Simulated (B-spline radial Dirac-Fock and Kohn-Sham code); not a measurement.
The Pu-like isoelectronic sequence (94 electrons), Z = 94 to 103

Level of theory: ΔSCF Dirac-Fock with Breit, self-energy and vacuum polarisation, finite nucleus, configuration average; an atomic code on a B-spline grid. Binding energies in eV, tabulated ground configurations. Correlation and solid-state effects are left out.

| ion | configuration | 2s | 3s | 5s | 5d3/2 | outermost level | NIST ionisation energy |
| --- | --- | --- | --- | --- | --- | --- | --- |
| Pu | [Rn] 5f6 7s2 | 23116.0 | 5943.5 | 359.9 | 120.4 | 4.10 (5f) | – |
| Am⁺ | [Rn] 5f7 7s1 | ? | ? | ? | ? | ? | ? |
| Cm²⁺ | [Rn] 5f8 | 24549.7 | 6362.8 | 407.0 | 147.7 | 20.10 (5f) | 20.1 ± 0.4 |
| Bk³⁺ | [Rn] 5f8 | 25302.3 | 6590.1 | 440.9 | 170.4 | 36.25 (5f) | 36 ± 0.4 |
| Cf⁴⁺ | [Rn] 5f8 | 26075.3 | 6824.8 | 477.3 | 195.1 | 54.35 (5f) | 51.9 ± 1.9 |
| Es⁵⁺ | [Rn] 5f8 | 26869.5 | 7067.1 | 516.0 | 221.6 | 74.17 (5f) | 71 ± 2 |
| Fm⁶⁺ | [Rn] 5f8 | 27684.9 | 7316.8 | 556.8 | 249.7 | 95.58 (5f) | 93 ± 2 |
| Md⁷⁺ | [Rn] 5f8 | 28522.8 | 7574.1 | 599.6 | 279.4 | 118.5 (5f) | 115.1 ± 2.1 |
| No⁸⁺ | [Rn] 5f8 | 29383.5 | 7839.3 | 644.4 | 310.5 | 138.3 (6p3/2) | – |
| Lr⁹⁺ | [Rn] 5f8 | 30266.7 | 8112.0 | 691.2 | 343.1 | 158.5 (6p3/2) | – |

Problem. Fill in the row of Am⁺.

Solution. 2s 23823.1, 3s 6150.0, 5s 382.7, 5d3/2 133.5, outermost 10.80 (7s), NIST 11.7 ± 0.4 eV.

NIST's values are for the lowest levels; a dash marks a value that is missing or belongs to another shell. Their kind here: measured, semi-empirical, theoretical. Where a p, d or f shell is open in either ion the computed value averages over both j values and all terms, while the table refers to the lowest levels; that difference holds spin-orbit splitting (largest in heavy or highly charged ions), term energies where several electrons share open shells, and correlation, and it can reach 10 % or more.
